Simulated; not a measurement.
Ds I, configuration [Rn] 5f13 6d10 7s1 (a chosen configuration; the ground configuration is not known).

Calculated with a radial shooting solver on a logarithmic mesh with Libxc functionals: scalar-relativistic Kohn-Sham, PBEsol, spin-polarised, spherical densities, point nucleus; open shells are filled with parallel spins first (spin-orbit coupling, left out, can overturn this in heavy ions).

Energy parts (Ry):
part                        energy
total                  -89579.2861
kinetic                118637.6793
electron-nucleus      -238920.5906
Hartree                 32004.9124
exchange-correlation    -1301.2872

Orbitals (lengths in bohr, moments of r in powers of bohr; r(max) is where P^2 peaks; r(90%) holds 90 % of the orbital's charge):
orbital	occ.	eigenvalue (Ry)	<r^4>	r(90%)	r(max)
1s up	1	-13537.16	6.835e-08	0.0192	0.005467
1s down	1	-13537.16	6.835e-08	0.0192	0.005467
2s up	1	-2732.066	8.438e-06	0.0670	0.03531
2s down	1	-2732.065	8.438e-06	0.0670	0.03531
2p up	3	-2064.267	0.00001010	0.0700	0.03265
2p down	3	-2064.266	0.00001010	0.0700	0.03265
3s up	1	-728.0739	0.0003010	0.163	0.1021
3s down	1	-728.0553	0.0003009	0.163	0.1021
3p up	3	-549.8339	0.0004425	0.180	0.1106
3p down	3	-549.8131	0.0004424	0.180	0.1106
3d up	5	-440.4590	0.0003553	0.171	0.09153
3d down	5	-440.4419	0.0003553	0.171	0.09152
4s up	1	-205.7477	0.005653	0.338	0.2265
4s down	1	-205.7342	0.005653	0.338	0.2266
4p up	3	-148.1877	0.009147	0.381	0.2532
4p down	3	-148.1762	0.009146	0.381	0.2532
4d up	5	-106.5588	0.01113	0.402	0.2559
4d down	5	-106.5458	0.01113	0.402	0.2559
4f up	7	-67.31056	0.01026	0.396	0.2159
4f down	7	-67.29156	0.01026	0.396	0.2159
5s up	1	-52.45311	0.08297	0.658	0.4527
5s down	1	-52.40402	0.08290	0.657	0.4526
5p up	3	-33.42162	0.1517	0.766	0.5184
5p down	3	-33.36163	0.1517	0.766	0.5183
5d up	5	-18.37657	0.2630	0.881	0.5709
5d down	5	-18.31268	0.2631	0.881	0.5707
6s up	1	-9.09576	1.494	1.35	0.9022
6s down	1	-9.05129	1.499	1.36	0.9028
5f up	7	-4.54823	0.6983	1.12	0.6367
5f down	6	-4.48761	0.7025	1.12	0.6366
6p up	3	-4.06344	4.000	1.73	1.098
6p down	3	-4.03300	3.994	1.73	1.100
7s up	1	-0.62827	92.02	3.81	2.178
7s down	0	-0.57983	95.93	3.84	2.173
6d up	5	-0.48944	33.19	2.90	1.462
6d down	5	-0.45391	33.05	2.89	1.459

The highest occupied level is 6d down at -6.176 eV. The configuration is held as typed, so some empty levels lie below it. Summed over all electrons, <r^2> = 78.91 bohr^2, which gives a Langevin (diamagnetic) susceptibility term of -62.5 x 10^-6 cm^3/mol. Spin moment in Bohr magnetons: 2.

The calculation behind this took 0.55 s of wall time on one thread (processor not recorded).
